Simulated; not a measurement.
Trial structure: WF5(OH), reference geometry (rough xTB geometry).

```xyz
8

W     -0.1303     0.2717    -0.0583
F     -0.9245     1.8920    -0.4120
F      1.2656     1.2121     0.7351
F      0.7181     0.4101    -1.7090
F     -1.0442     0.2617     1.5632
F     -1.5906    -0.5376    -0.8813
O      0.6500    -1.3267     0.2901
H      1.0560    -2.1832     0.4723
```
Charge 0, spin multiplicity 1.

Question: Does this structure survive relaxation with B3LYP (VWN5)/def2-TZVP with def2 ECPs, restricted, and what comes out?

Answer: After 4 energy evaluations the energy has fallen by 1.24 kJ/mol and the intended bonds are there, in a shape that is octahedral, trans F/F, F/F, F/O. The end point (C4v): saddle of order 2, 97i, 97i cm⁻¹. The lowest imaginary mode moves mainly H8. The symmetry of the start probably held the run here.
Pushed off the saddle, the structure relaxes by a further 0.46 kJ/mol and now the bonds are those of the previous point, in a shape that is octahedral, trans F/F, F/F, F/O (now against before: sorted bond angles differing by up to 30°). The end point (Cs): minimum.

Final distances W1–F2 1.856 Å, W1–F3 1.853 Å, W1–F4 1.858 Å, W1–F5 1.858 Å, W1–F6 1.864 Å, W1–O7 1.844 Å; angles at W1 86, 88, 88, 89, 89, 89, 91, 91, 92, 92, 93, 93, 175, 175, 178°.

Spin–orbit coupling is left out, which matters for heavy atoms. Bonds are judged by distance (1.2 times the sum of covalent radii, 1.32 for bridging hydrogen, 1.5 where pieces are held stiffly; atoms across a flat four-ring of two O, N, S or halogen bridges, and doubly bridged s-block atoms, are not joined).
